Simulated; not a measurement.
**Nudged elastic band run: BH7O2Si**

Input file:

```yaml
crystal:
  periodic: [false, false, false]
  atoms:
    - { symbol: B, position_ang: [-0.360568, 1.992755, 0.021933] }
    - { symbol: H, position_ang: [0.63645, 2.629996, -0.152464] }
    - { symbol: O, position_ang: [-0.541224, 0.869296, -0.726493] }
    - { symbol: O, position_ang: [-1.316846, 2.348616, 0.933192] }
    - { symbol: H, position_ang: [1.456183, -1.380261, 0.793326] }
    - { symbol: Si, position_ang: [0.81147, -2.27671, -0.198722] }
    - { symbol: H, position_ang: [-1.379715, 0.431265, -0.506864] }
    - { symbol: H, position_ang: [-1.085138, 3.159551, 1.405063] }
    - { symbol: H, position_ang: [1.228124, -1.910384, -1.574353] }
    - { symbol: H, position_ang: [-0.667788, -2.183521, -0.074323] }
    - { symbol: H, position_ang: [1.21905, -3.680604, 0.079705] }
basis:
  gaussian: { orbitals: "6-31G*" }
hamiltonian:
  xc: b3lyp
neb:
  order_check: false
  images: 5
  f_tol: 0.05
  max_iterations: 60
  final_atoms:
    - { symbol: B, position_ang: [-0.30703314, -0.09958642, -0.32330691] }
    - { symbol: H, position_ang: [0.5026786, 3.27126215, 1.18111301] }
    - { symbol: O, position_ang: [-1.05944675, 0.45183549, -1.31536662] }
    - { symbol: O, position_ang: [0.15211577, 0.72938928, 0.67132555] }
    - { symbol: H, position_ang: [0.62983269, 3.98457049, 1.35098065] }
    - { symbol: Si, position_ang: [0.06598286, -2.10470625, -0.41739358] }
    - { symbol: H, position_ang: [-1.17471806, 1.4084893, -1.17759032] }
    - { symbol: H, position_ang: [0.67782261, 0.26931792, 1.33962315] }
    - { symbol: H, position_ang: [0.84087596, -2.45775087, -1.64063474] }
    - { symbol: H, position_ang: [-1.19569565, -2.89752333, -0.43039534] }
    - { symbol: H, position_ang: [0.8675831, -2.55529876, 0.76164514] }
  initial_path:
    images:
      - { positions_ang: [[-0.360568, 1.992755, 0.021933], [0.63645, 2.629996, -0.152464], [-0.541224, 0.869296, -0.726493], [-1.316846, 2.348616, 0.933192], [1.456183, -1.380261, 0.793326], [0.81147, -2.27671, -0.198722], [-1.379715, 0.431265, -0.506864], [-1.085138, 3.159551, 1.405063], [1.228124, -1.910384, -1.574353], [-0.667788, -2.183521, -0.074323], [1.21905, -3.680604, 0.079705]] }
      - { positions_ang: [[-0.33353536, 1.57450157, -0.01084573], [0.80799987, 2.17027264, -0.159929], [-0.63625974, 0.9234419, -0.92373116], [-1.12628943, 2.01730241, 0.98433227], [1.29841444, -0.82502469, 0.48930224], [0.6395015, -2.00483813, -0.13454345], [-1.30892827, 0.92818115, -0.80022382], [-0.95885163, 2.38903076, 1.568197], [1.14826092, -1.91035153, -1.45420699], [-0.73831944, -2.22471772, 0.0109943], [1.20800514, -3.03779937, 0.43065434]] }
      - { positions_ang: [[-0.30650273, 1.15624814, -0.04362446], [0.97954975, 1.71054928, -0.16739401], [-0.73129548, 0.9775878, -1.12096932], [-0.93573286, 1.68598881, 1.03547254], [1.14064587, -0.26978838, 0.18527849], [0.46753301, -1.73296626, -0.0703649], [-1.23814153, 1.42509731, -1.09358364], [-0.83256526, 1.61851053, 1.73133099], [1.06839783, -1.91031906, -1.33406098], [-0.80885088, -2.26591443, 0.09631161], [1.19696027, -2.39499473, 0.78160367]] }
      - { positions_ang: [[-0.27947009, 0.73799472, -0.07640319], [1.15109962, 1.25082592, -0.17485901], [-0.82633121, 1.03173369, -1.31820748], [-0.74517629, 1.35467522, 1.08661282], [0.98287731, 0.28544792, -0.11874527], [0.29556451, -1.46109438, -0.00618634], [-1.1673548, 1.92201346, -1.38694346], [-0.7062789, 0.84799029, 1.89446499], [0.98853475, -1.91028659, -1.21391497], [-0.87938232, -2.30711115, 0.18162891], [1.18591541, -1.7521901, 1.13255301]] }
      - { positions_ang: [[-0.28865777, 0.458801, -0.15870443], [0.93495928, 1.92430466, 0.27713166], [-0.90403639, 0.83843429, -1.31726053], [-0.44607893, 1.14624657, 0.94818373], [0.86519577, 1.51848878, 0.37116337], [0.2190373, -1.67563167, -0.14325542], [-1.16980922, 1.75083874, -1.31715908], [-0.24491173, 0.6550995, 1.70951771], [0.93931515, -2.09277468, -1.35615489], [-0.9848201, -2.50391521, -0.02237917], [1.07980464, -2.01989299, 1.00891705]] }
      - { positions_ang: [[-0.29784546, 0.17960729, -0.24100567], [0.71881894, 2.5977834, 0.72912234], [-0.98174157, 0.64513489, -1.31631357], [-0.14698158, 0.93781793, 0.80975464], [0.74751423, 2.75152964, 0.86107201], [0.14251008, -1.89016896, -0.2803245], [-1.17226364, 1.57966402, -1.2473747], [0.21645544, 0.46220871, 1.52457043], [0.89009556, -2.27526277, -1.49839482], [-1.09025788, -2.70071927, -0.22638726], [0.97369387, -2.28759588, 0.88528109]] }
      - { positions_ang: [[-0.30703314, -0.09958642, -0.32330691], [0.5026786, 3.27126215, 1.18111301], [-1.05944675, 0.45183549, -1.31536662], [0.15211577, 0.72938928, 0.67132555], [0.62983269, 3.98457049, 1.35098065], [0.06598286, -2.10470625, -0.41739358], [-1.17471806, 1.4084893, -1.17759032], [0.67782261, 0.26931792, 1.33962315], [0.84087596, -2.45775087, -1.64063474], [-1.19569565, -2.89752333, -0.43039534], [0.8675831, -2.55529876, 0.76164514]] }
```

Run as:

```bash
$ dft run input.yaml --threads 2 --pin off --max-ram 3072MiB --backend cpu --events-out ev --progress --plain --runs-dir out
```

Output, in part (warnings, iteration lines, the closing report on the highest movable image, with atoms numbered from 0):

```
NEB end point (image 0): max|allowed force component| = 9.781e-3 eV/Å (the criterion of neb.relax_end_points is 1.000e-2)
NEB end point (image 6): max|allowed force component| = 2.641e-2 eV/Å (the criterion of neb.relax_end_points is 1.000e-2)
NEB iter   1: max|band force component| = 2.547e2 eV/Å  barrier→ = 32.7602 eV  barrier← = 32.2068 eV  Δτ_max = 0.2000 Å  (166 SCF iters)
NEB iter   2: max|band force component| = 5.182e1 eV/Å  barrier→ = 8.0699 eV  barrier← = 7.5166 eV  Δτ_max = 0.2000 Å  (145 SCF iters)
NEB iter   3: max|band force component| = 3.946e1 eV/Å  barrier→ = 5.3572 eV  barrier← = 4.8039 eV  Δτ_max = 0.2000 Å  (146 SCF iters)
NEB iter   4: max|band force component| = 1.643e1 eV/Å  barrier→ = 2.2558 eV  barrier← = 1.7024 eV  Δτ_max = 0.1924 Å  (143 SCF iters)
NEB iter   5: max|band force component| = 8.604e0 eV/Å  barrier→ = 2.0410 eV  barrier← = 1.4876 eV  Δτ_max = 0.1949 Å  (139 SCF iters)
NEB iter   6: max|band force component| = 4.366e0 eV/Å  barrier→ = 1.8520 eV  barrier← = 1.2986 eV  Δτ_max = 0.1024 Å  (138 SCF iters)
NEB iter   7: max|band force component| = 2.502e0 eV/Å  barrier→ = 1.6070 eV  barrier← = 1.0536 eV  Δτ_max = 0.1032 Å  (136 SCF iters)
NEB iter   8: max|band force component| = 3.241e0 eV/Å  barrier→ = 1.3697 eV  barrier← = 0.8163 eV  Δτ_max = 0.0502 Å  (138 SCF iters)
NEB iter   9: max|band force component| = 3.106e0 eV/Å  barrier→ = 1.2363 eV  barrier← = 0.6829 eV  Δτ_max = 0.0251 Å  (135 SCF iters)
NEB iter  10: max|band force component| = 2.714e0 eV/Å  barrier→ = 1.1734 eV  barrier← = 0.6200 eV  Δτ_max = 0.0501 Å  (141 SCF iters)
NEB iter  11: max|band force component| = 5.280e-1 eV/Å  barrier→ = 1.1320 eV  barrier← = 0.5787 eV  Δτ_max = 0.1006 Å  (140 SCF iters)
NEB iter  12: max|band force component| = 6.005e-1 eV/Å  barrier→ = 1.0878 eV  barrier← = 0.5344 eV  Δτ_max = 0.2000 Å  (134 SCF iters)
NEB iter  13: max|band force component| = 5.311e-1 eV/Å  barrier→ = 1.0354 eV  barrier← = 0.4821 eV  CI = image 3  Δτ_max = 0.1007 Å  (132 SCF iters)
NEB iter  14: max|band force component| = 7.040e-1 eV/Å  barrier→ = 1.0849 eV  barrier← = 0.5316 eV  CI = image 3  Δτ_max = 0.0992 Å  (133 SCF iters)
NEB iter  15: max|band force component| = 7.730e-1 eV/Å  barrier→ = 1.1330 eV  barrier← = 0.5796 eV  CI = image 3  Δτ_max = 0.1912 Å  (136 SCF iters)
NEB iter  16: max|band force component| = 1.365e0 eV/Å  barrier→ = 1.3340 eV  barrier← = 0.7806 eV  CI = image 3  Δτ_max = 0.1911 Å  (132 SCF iters)
NEB iter  17: max|band force component| = 1.537e0 eV/Å  barrier→ = 1.5110 eV  barrier← = 0.9576 eV  CI = image 3  Δτ_max = 0.1819 Å  (136 SCF iters)
NEB iter  18: max|band force component| = 2.089e0 eV/Å  barrier→ = 1.7579 eV  barrier← = 1.2046 eV  CI = image 3  Δτ_max = 0.1936 Å  (134 SCF iters)
NEB iter  19: max|band force component| = 2.910e0 eV/Å  barrier→ = 2.2317 eV  barrier← = 1.6784 eV  CI = image 3  Δτ_max = 0.1995 Å  (135 SCF iters)
NEB iter  20: max|band force component| = 3.023e0 eV/Å  barrier→ = 2.4858 eV  barrier← = 1.9325 eV  CI = image 3  Δτ_max = 0.1975 Å  (134 SCF iters)
NEB iter  21: max|band force component| = 3.298e0 eV/Å  barrier→ = 2.8639 eV  barrier← = 2.3105 eV  CI = image 3  Δτ_max = 0.1932 Å  (136 SCF iters)
NEB iter  22: max|band force component| = 2.803e0 eV/Å  barrier→ = 3.0099 eV  barrier← = 2.4565 eV  CI = image 3  Δτ_max = 0.1910 Å  (134 SCF iters)
NEB iter  23: max|band force component| = 2.008e0 eV/Å  barrier→ = 3.0418 eV  barrier← = 2.4884 eV  CI = image 3  Δτ_max = 0.1959 Å  (134 SCF iters)
NEB iter  24: max|band force component| = 1.266e0 eV/Å  barrier→ = 3.0431 eV  barrier← = 2.4898 eV  CI = image 3  Δτ_max = 0.2000 Å  (125 SCF iters)
NEB iter  25: max|band force component| = 5.178e-1 eV/Å  barrier→ = 2.9115 eV  barrier← = 2.3582 eV  CI = image 3  Δτ_max = 0.0719 Å  (127 SCF iters)
NEB iter  26: max|band force component| = 4.804e-1 eV/Å  barrier→ = 2.9177 eV  barrier← = 2.3643 eV  CI = image 3  Δτ_max = 0.0361 Å  (125 SCF iters)
NEB iter  27: max|band force component| = 3.795e-1 eV/Å  barrier→ = 2.9158 eV  barrier← = 2.3624 eV  CI = image 3  Δτ_max = 0.0266 Å  (119 SCF iters)
NEB iter  28: max|band force component| = 1.632e-1 eV/Å  barrier→ = 2.9067 eV  barrier← = 2.3534 eV  CI = image 3  Δτ_max = 0.0725 Å  (122 SCF iters)
NEB iter  29: max|band force component| = 2.127e-1 eV/Å  barrier→ = 2.8992 eV  barrier← = 2.3459 eV  CI = image 3  Δτ_max = 0.0361 Å  (127 SCF iters)
NEB iter  30: max|band force component| = 1.727e-1 eV/Å  barrier→ = 2.8926 eV  barrier← = 2.3393 eV  CI = image 3  Δτ_max = 0.0323 Å  (126 SCF iters)
NEB iter  31: max|band force component| = 1.470e-1 eV/Å  barrier→ = 2.8907 eV  barrier← = 2.3373 eV  CI = image 3  Δτ_max = 0.0162 Å  (125 SCF iters)
NEB iter  32: max|band force component| = 9.138e-2 eV/Å  barrier→ = 2.8896 eV  barrier← = 2.3363 eV  CI = image 3  Δτ_max = 0.0220 Å  (117 SCF iters)
NEB iter  33: max|band force component| = 3.619e-2 eV/Å  barrier→ = 2.8893 eV  barrier← = 2.3359 eV  CI = image 3  Δτ_max = 0.0000 Å  (237 SCF iters)
Total energy: -12761.45037857 eV, -468.9746513907 hartree
Atom 0 at    -0.198287     0.708947    -0.070608 Å, force    -0.032860     0.006046    -0.006109 eV/Å
Atom 1 at     0.995554     1.428985    -0.083543 Å, force    -0.001690    -0.005811     0.003383 eV/Å
Atom 2 at    -0.860678     0.861448    -1.296244 Å, force     0.019635     0.015730     0.008323 eV/Å
Atom 3 at    -0.872351     1.010220     1.133985 Å, force    -0.003081     0.001286     0.013776 eV/Å
Atom 4 at     1.046373     0.410368    -0.111122 Å, force     0.024318     0.009765    -0.010821 eV/Å
Atom 5 at     0.363133    -1.429950    -0.068323 Å, force     0.000976    -0.035823     0.008802 eV/Å
Atom 6 at    -1.353944     1.695617    -1.291667 Å, force    -0.006906    -0.006644    -0.009313 eV/Å
Atom 7 at    -0.294235     1.127465     1.899467 Å, force     0.003665     0.001141    -0.006997 eV/Å
Atom 8 at     1.162146    -1.969885    -1.204483 Å, force     0.001508     0.010439    -0.006855 eV/Å
Atom 9 at    -1.008976    -1.994214    -0.111570 Å, force    -0.008410     0.001314     0.000360 eV/Å
Atom 10 at     1.021264    -1.849002     1.204107 Å, force     0.002845     0.002556     0.005450 eV/Å
Dipole moment:     0.329025     0.272771     0.237710 e Å
```

The forces met the threshold. Neighbouring images differ by up to 2.8 eV, so the band resolves the path poorly. A vibrational analysis at the climbing image gives one clearly imaginary mode, 1287i cm⁻¹: a first-order saddle point. The orbitals stay closed-shell, which can raise the energy where a bond breaks towards radicals; this wasn't checked here.

Final band (atoms are numbered from 1 in the order of the input):

```
image  path coordinate (Å)  energy (kJ/mol)  B1–H2 (Å)  H5–Si6 (Å)  B1–Si6 (Å)
    0                 0.00              0.0       1.20        1.48        4.43
    1                 2.07              2.2       1.20        1.48        3.99
    2                 4.13              7.8       1.19        1.48        3.57
    3                 6.20            278.8       1.39        1.96        2.21
    4                 8.52             57.2       3.39        3.58        2.04
    5                10.85             53.9       3.54        5.50        2.04
    6                13.18             53.4       3.78        6.37        2.04
```

The run took 3.9 min on 2 threads of Arm Neoverse V2 (shared host), peak memory 0.15 GiB.
